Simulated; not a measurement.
Reactions of C3H6Si (`C=C1C[SiH2]1`).

Calculated with an electronic-structure code (gas phase, PBE0-D4/def2-TZVP geometries, no zero-point term in ΔE). CBS: MP2 limit from def2 TZ/QZ plus the TZ coupled-cluster correction, frozen cores. This one scheme is used for every species, atoms too. DFT in def2-TZVPP. Open shells (•) are unrestricted, without spin–orbit coupling. Spin–orbit coupling would lower the free atoms: a little for C, Si.

| reaction | MP2/CBS(def2) (kcal/mol) | CCSD(T)/def2-SVP (kcal/mol) | PBE-D4 (kcal/mol) | LDA (SPW92) (kcal/mol) |
| --- | --- | --- | --- | --- |
| `C=C1C[SiH2]1` → `C[SiH]1C=C1` | -14.1 | -9.6 | -10.3 | -9.4 |
| `C=C1C[SiH2]1` → 3 C• + 6 H• + Si• | 917.6 | 864.1 | 927.8 | 1034.0 |
| `C=C1C[SiH2]1` → `C#CC[SiH3]` | -7.3 | -6.4 | 0.2 | 3.4 |
| `C=C1C[SiH2]1` → `CC1=C[SiH2]1` | -7.7 | -6.9 | -5.2 | -4.9 |
| `C=C1C[SiH2]1` → `CC#C[SiH3]` | -18.1 | -17.4 | -10.5 | -6.6 |

Q: Give the CCSD(T)/CBS values in the same order. (An estimate is asked.)

A: the program gave: -13.0, 906.5, -6.1, -6.7, -16.7 kcal/mol.

Largest T1 diagnostic: 0.012, for `C=C1C[SiH2]1`.

Wall-clock times of runs on species here (10 atoms): PBE0-D4/def2-TZVPP single point (5 runs), 2.4 to 3.6 s each; PBE0-D4/def2-TZVP vibrational analysis (5 runs), 1.9 to 2.7 min each. They ran on 2 threads of various AMD EPYC and Arm Neoverse processors. The hosts were shared, and the program was a development build.
